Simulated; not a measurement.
Total energies of Cu(C2H4)(NH2) (C2H6CuN) from the program at PBE0-D4/def2-TZVPD, gas phase (1 Eh = 27.2114 eV = 2625.5 kJ/mol). The reference geometry is relaxed at PBE0-D4/def2-SVP.

```xyz
10

Cu   -0.3021    0.1864    0.3935
C     1.0833    0.1491   -1.0600
C     0.4695   -1.0859   -0.9541
H     0.7697    0.8749   -1.8179
H     2.0503    0.3441   -0.5842
H     0.9327   -1.9029   -0.3907
H    -0.3473   -1.3725   -1.6251
N    -1.3241    0.8016    1.7187
H    -1.0968    0.7698    2.7069
H    -2.2352    1.2352    1.6129
```

| state | geometry | energy (Eh) |
| --- | --- | --- |
| charge 0 singlet | reference | -1774.74355 |
| charge -1 doublet | reference | -1774.72341 |
| free Cu atom (doublet) | – | -1640.24421 |
| free C atom (triplet) | – | -37.80543 |
| free H atom (doublet) | – | -0.50104 |
| free N atom (quartet) | – | -54.54388 |

Q: Work out the vertical electron affinity, to the doublet.

A: E(charge 0 singlet) − E(charge -1 doublet) = -1774.74355 − (-1774.72341) = -0.02014 Eh = -0.55 eV; negative, so the extra electron isn't bound.

Q: What is the binding energy per atom against free atoms?

A: Atoms: 1 × (-1640.24421) + 2 × (-37.80543) + 6 × (-0.50104) + 1 × (-54.54388) = -1773.40519 Eh. Binding: -1773.40519 − (-1774.74355) = 1.33836 Eh = 36.42 eV, or 3.64 eV for each of 10 atoms (no zero-point energy, no counterpoise term).

At PBE0-D4/def2-TZVPD the highest occupied level of the charge -1 doublet lies above zero (up to 2.36 eV). By energy differences it is unbound by 0.55 eV (vertical, against the charge 0 singlet, at PBE0-D4/def2-TZVPD) and held by the finite basis.

Run times: of two timed runs behind this (PBE0-D4/def2-TZVPD single point; inputs of 10 atoms), the shorter took 2.7 s of wall time and the longer 8.5 s, on 4 threads of Arm Neoverse V2. Launch command: `dft run in.yaml --threads 4 --pin off --events-out ev --progress --plain --max-ram 3916MiB`. The hosts were shared, so the times are rough. The program was a development build.
